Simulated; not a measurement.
Computed with an electronic-structure code on PBE0-D4/def2-TZVP structures; ΔE is electronic, products minus reactants. CCSD(T)/CBS adds triple-zeta CCSD(T) − MP2 to the extrapolated MP2 energy (def2 sets, frozen cores). This one scheme is used for every species. Functionals use def2-TZVPP. B3LYP here is the variant with VWN-RPA as its local correlation; programs differ in this. One conformer a species, not always the lowest.

Reaction (ligand exchange at the Si–C bond): `CC([SiH3])[SiH2]F` + `OCF` → `FCO[SiH3]` + `CC[SiH2]F`

`CC([SiH3])[SiH2]F`:

Cartesian coordinates in Å:
```
C -0.856 -0.216 -1.301
C 0.286 0.149 -0.340
Si 0.930 -1.375 0.555
Si -0.210 1.488 0.847
F -0.712 2.771 0.023
H -1.718 -0.614 -0.759
H -0.546 -0.976 -2.023
H -1.199 0.655 -1.866
H 1.142 0.544 -0.906
H -0.152 -1.978 1.380
H 2.073 -1.033 1.445
H 1.378 -2.383 -0.442
H -1.346 1.048 1.697
H 0.932 1.921 1.690
```

`OCF`:

Cartesian coordinates in Å:
```
O 0.693 0.635 0.536
C -0.237 -0.246 0.052
F 0.304 -1.049 -0.933
H 0.881 1.299 -0.135
H -1.103 0.252 -0.400
H -0.537 -0.890 0.880
```

`FCO[SiH3]`:

Cartesian coordinates in Å:
```
F -0.731 -1.422 1.160
C 0.516 -1.016 0.737
O 0.526 0.332 0.492
Si -0.386 1.067 -0.683
H 1.224 -1.231 1.540
H 0.745 -1.597 -0.165
H -0.384 0.216 -1.903
H 0.273 2.366 -0.944
H -1.782 1.284 -0.234
```

`CC[SiH2]F`:

```xyz
11

C    -0.249    0.457    1.322
C     0.113    0.688   -0.144
Si    0.129   -0.862   -1.171
F     1.205   -1.889   -0.565
H     0.463   -0.215    1.805
H    -0.252    1.394    1.885
H    -1.241    0.010    1.422
H    -0.597    1.380   -0.614
H     1.096    1.165   -0.229
H    -1.190   -1.544   -1.136
H     0.522   -0.584   -2.576
```

```csv
level,ΔE (kJ/mol),difference from CCSD(T)/CBS
PBE-D4,-68.7,12.0
r2SCAN-D4,-80.5,0.2
PBE0-D4,-72.2,8.5
B3LYP-D4,-84.6,-3.9
ωB97X-V,-82.2,-1.5
ωB97M-V,-80.5,0.2
B2PLYP,-89.4,-8.7
PBE,-73.3,7.4
r2SCAN,-81.8,-1.1
PBE0,-76.4,4.3
B3LYP,-92.1,-11.4
HF/def2-TZVPP,-106.9,-26.2
MP2/def2-TZVPP,-81.0,-0.3
SCS-MP2/def2-TZVPP,-87.0,-6.3
CCSD/def2-TZVPP,-84.6,-3.9
CCSD(T)/def2-TZVPP,-80.8,-0.1
HF/def2-QZVPP,-108.2,-27.5
MP2/def2-QZVPP,-81.4,-0.7
SCS-MP2/def2-QZVPP,-87.3,-6.6
HF/CBS(def2),-108.4,-27.7
MP2/CBS(def2),-80.9,-0.2
CCSD/CBS(def2),-84.5,-3.8
CCSD(T)/CBS,-80.7,0
```

Largest T1 diagnostic among the species: 0.012.

The D4 term adds +7.5 kJ/mol with B3LYP and +4.2 kJ/mol with PBE0; it sums over pairs of atoms, weighted by their polarisabilities, and B3LYP, whose exchange is more repulsive, gets the larger term. In def2-TZVPP, CCSD(T) changes the Hartree–Fock value by +26.1 kJ/mol (the triples alone add +3.8 kJ/mol) and MP2 changes it by +25.9 kJ/mol. From PBE to PBE0 (25 % exact exchange), in def2-TZVPP and without D4, ΔE moves by −3.1 kJ/mol.

CCSD(T)/CBS has its own doubt, a few kJ/mol and more with outer-core shells, so smaller differences from it don't rank the levels.

Wall-clock times of runs on species here (6 to 14 atoms): PBE-D4/def2-TZVPP single point (4 runs), 0.85 to 3.8 s each on 2 to 4 threads; B3LYP-D4/def2-TZVPP single point (4 runs), 1.1 to 8 s each on 2 to 4 threads; wB97X-V/def2-TZVPP single point (4 runs), 2.6 to 12 s each on 2 to 4 threads; MP2/def2-QZVPP single point (3 runs), 4.3 to 41 s each on 2 to 4 threads; CCSD(T)/def2-QZVPP single point, 43 s on one NVIDIA H100 GPU, with 2 threads; PBE0-D4/def2-TZVP vibrational analysis (3 runs), 24 s to 2 min each on 2 threads, plus one NVIDIA H100 GPU for one of the runs. They ran on AMD EPYC 7R13 or Arm Neoverse V1 (where recorded). Some hosts and some GPUs were shared, and the program was a development build.
